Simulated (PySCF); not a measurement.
Numbering as in the mapped SMILES `[N:1]#[C:2][CH2:3][O:4][SiH:5]1[CH2:6][CH2:7][CH2:8]1` (H(Xn): hydrogen on atom n). Ha(C6), Ha(C7), Ha(C8) are cis to O4 on the ring; Hb(C6), Hb(C7), Hb(C8) are trans to O4 on the ring.

Computed data (PySCF 2.14.0 with density-fitted response routines): structure optimised with GFN2-xTB, GIAO PBE0/pcSseg-1 shieldings. Relativity neglected, no solvent, one averaged value for each set of equivalent atoms, single conformer.

Scale: 13C (σ = 186.93 ppm), 1H (σ = 31.72 ppm), 29Si (σ = 349.16 ppm) against TMS; NH3 for 15N (σ = 267.73 ppm); H2O for 17O (σ = 336.08 ppm) (reference shieldings calculated alike).

```
        atoms  nucleus  count  Hirshfeld charge  δ (ppm)
           C3      13C      1              0.04        ?
        C6/C8      13C      2             -0.17        ?
           N1      15N      1             -0.21    309.3
           C2      13C      1              0.09    120.8
           O4      17O      1             -0.21        ?
Ha(C6)/Ha(C8)       1H      2              0.04     1.90
           C7      13C      1             -0.07     15.1
          Si5     29Si      1              0.43      7.0
       Ha(C7)       1H      1              0.04     2.03
       H(Si5)       1H      1             -0.08     5.48
        H(C3)       1H      2              0.07        ?
       Hb(C7)       1H      1              0.04     1.75
Hb(C6)/Hb(C8)       1H      2              0.03     1.54
```

Task: Fill in the missing shifts.

Result: 
- C3: 51.5 ppm, sp3 CH2 bonded to O, α to a nitrile; the inductive effect lowers its shielding
- C6/C8: 22.9 ppm, sp3 CH2 bonded to Si
- H(C3): 4.47 ppm, hydrogen on an sp3 CH2 bonded to O, α to a nitrile; its carbon carries O, which withdraws density
- O4: 36.6 ppm, oxygen bonded to C, Si

Shifts are as computed. Against solution values, carbons near 30 ppm lie about +3 ppm off and those near 130 ppm about +5 ppm. Of 1211 compounds with measured shifts, 218 miss one by over three times the rms of a fit or turn the order of signals round; such compounds aren't used in these exercises. Experimental scales use liquid or dissolved standards, which lie at an offset from isolated NH3 (liquid NH3: subtract about 20 ppm) and H2O (liquid H2O: subtract about 36 ppm). Unscaled 15N shifts of sp2 nitrogen come out 20 to 40 ppm too high even then.

The PBE0/pcSseg-1 NMR shielding run behind this (17 atoms in its input) took 60 s (wall time) on one thread of Arm Neoverse N1, with a peak memory of 0.83 GiB. The host was shared, so the time is rough.
